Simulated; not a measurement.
Rh+, 44 electrons, occupied as [Kr] 4d7.75 5p0.25 (fractional occupations, a model configuration).

Calculated with a radial shooting solver on a logarithmic mesh with Libxc functionals: Dirac Kohn-Sham, LDA (Slater exchange, Perdew-Zunger correlation), spin-unpolarised, spherical densities, point nucleus; open shells fill j = l - 1/2 first.

Energy parts (eV):
| part | energy |
|---|---|
| total | -130072.231 |
| kinetic | 135570.652 |
| electron-nucleus | -314640.600 |
| Hartree | 52640.641 |
| exchange-correlation | -3642.925 |

Orbitals (lengths in bohr, moments of r in powers of bohr; r(90%) holds 90 % of the orbital's charge):
[
 {"orbital": "1s1/2", "occ.": "2", "eigenvalue (eV)": "-23005.53", "<1/r>": "47.01", "r(90%)": "0.0586", "small-component weight": "2.70e-02"},
 {"orbital": "2s1/2", "occ.": "2", "eigenvalue (eV)": "-3342.934", "<1/r>": "10.78", "r(90%)": "0.219", "small-component weight": "5.61e-03"},
 {"orbital": "2p1/2", "occ.": "2", "eigenvalue (eV)": "-3097.772", "<1/r>": "10.76", "r(90%)": "0.197", "small-component weight": "5.63e-03"},
 {"orbital": "2p3/2", "occ.": "4", "eigenvalue (eV)": "-2953.382", "<1/r>": "10.17", "r(90%)": "0.204", "small-component weight": "5.42e-03"},
 {"orbital": "3s1/2", "occ.": "2", "eigenvalue (eV)": "-604.2388", "<1/r>": "3.737", "r(90%)": "0.577", "small-component weight": "1.55e-03"},
 {"orbital": "3p1/2", "occ.": "2", "eigenvalue (eV)": "-508.1913", "<1/r>": "3.644", "r(90%)": "0.579", "small-component weight": "1.49e-03"},
 {"orbital": "3p3/2", "occ.": "4", "eigenvalue (eV)": "-483.3414", "<1/r>": "3.499", "r(90%)": "0.595", "small-component weight": "1.44e-03"},
 {"orbital": "3d3/2", "occ.": "4", "eigenvalue (eV)": "-312.6124", "<1/r>": "3.329", "r(90%)": "0.586", "small-component weight": "1.32e-03"},
 {"orbital": "3d5/2", "occ.": "6", "eigenvalue (eV)": "-307.7064", "<1/r>": "3.292", "r(90%)": "0.591", "small-component weight": "1.31e-03"},
 {"orbital": "4s1/2", "occ.": "2", "eigenvalue (eV)": "-91.4923", "<1/r>": "1.413", "r(90%)": "1.43", "small-component weight": "3.82e-04"},
 {"orbital": "4p1/2", "occ.": "2", "eigenvalue (eV)": "-62.2122", "<1/r>": "1.290", "r(90%)": "1.57", "small-component weight": "3.28e-04"},
 {"orbital": "4p3/2", "occ.": "4", "eigenvalue (eV)": "-58.2515", "<1/r>": "1.244", "r(90%)": "1.62", "small-component weight": "3.11e-04"},
 {"orbital": "4d3/2", "occ.": "4", "eigenvalue (eV)": "-15.1181", "<1/r>": "0.8948", "r(90%)": "2.44", "small-component weight": "1.73e-04"},
 {"orbital": "4d5/2", "occ.": "3.75", "eigenvalue (eV)": "-14.7046", "<1/r>": "0.8820", "r(90%)": "2.48", "small-component weight": "1.69e-04"},
 {"orbital": "4f5/2", "occ.": "0", "eigenvalue (eV)": "-0.9796", "<1/r>": "0.08377", "r(90%)": "21.2", "small-component weight": "1.52e-06"},
 {"orbital": "4f7/2", "occ.": "0", "eigenvalue (eV)": "-0.9796", "<1/r>": "0.08377", "r(90%)": "21.2", "small-component weight": "1.52e-06"},
 {"orbital": "5s1/2", "occ.": "0", "eigenvalue (eV)": "-11.6891", "<1/r>": "0.4409", "r(90%)": "4.28", "small-component weight": "4.67e-05"},
 {"orbital": "5p1/2", "occ.": "0.25", "eigenvalue (eV)": "-7.0221", "<1/r>": "0.3456", "r(90%)": "5.48", "small-component weight": "2.88e-05"},
 {"orbital": "5p3/2", "occ.": "0", "eigenvalue (eV)": "-6.7631", "<1/r>": "0.3352", "r(90%)": "5.63", "small-component weight": "2.73e-05"}
]

The highest occupied level is 5p1/2 at -7.022 eV. The configuration is held as typed, so some empty levels lie below it. The density falls to 0.001 e/bohr^3 at r = 3.88 bohr.

Time and hardware: the calculation behind this needed 0.15 s (wall time) on one thread (processor not recorded).
